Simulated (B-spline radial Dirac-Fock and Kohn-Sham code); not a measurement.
Levels of muonic ²²⁰Fr

Nucleus: ²²⁰Fr, Fermi distribution (skin thickness 2.3 fm), rms radius 5.6688 fm (measured, Angeli and Marinova 2013).

The run's input, task.json:

```json
{"items": [{
  "Z": 87,
  "q": 0,
  "cfg": [[1, 0, 2], [2, 0, 2], [2, 1, 6], [3, 0, 2], [3, 1, 6], [3, 2, 10], [4, 0, 2], [4, 1, 6], [4, 2, 10], [4, 3, 14], [5, 0, 2], [5, 1, 6], [5, 2, 10], [6, 0, 2], [6, 1, 6], [7, 0, 1]],
  "A": 220,
  "rrms": 5.6688,
  "do": "muonic",
  "nuclei": [[220, 220.012327, 5.6688, "measured", "fermi"]]
}]}
```

Command: `python xray2_run.py task.json out`

Level of theory: the Dirac equation of a negative muon with reduced mass in the field of a spherical finite nucleus, with the Uehling potential to all orders; nuclear polarisation, deformation, hyperfine structure, self-energy, higher-order vacuum polarisation, relativistic recoil and electron screening are left out; an atomic code on a B-spline grid.

```tsv
level	binding (keV)	point nucleus, no QED (keV)	vacuum polarisation (keV)	⟨r⟩ (fm)
1s1/2	11380	24010	71.041	8.1
2s1/2	3959	6184	21.351	23.4
2p1/2	5370	6184	36.210	14.7
2p3/2	5163	5462	33.465	15.4
3s1/2	1957	2664	8.453	47.7
3p1/2	2394	2664	12.205	36.3
3p3/2	2341	2449	11.639	37.1
3d3/2	2454	2449	12.361	29.3
3d5/2	2400	2392	11.525	30.3
4d3/2	1376	1374	5.377	59.2
4d5/2	1354	1350	5.065	60.4
4f5/2	1355	1350	4.476	51.5
4f7/2	1343	1339	4.334	52.2
```

**Question.** By how much does the finite nuclear size lower the 1s binding energy?

**Answer.** By 12700 keV, 52.90 % of the point-nucleus value (point value plus vacuum polarisation less the binding energy). The 1s orbit has ⟨r⟩ = 8.1 fm.

Values without a named source are computed, but for edge energies of neutral atoms, which are taken from tables.
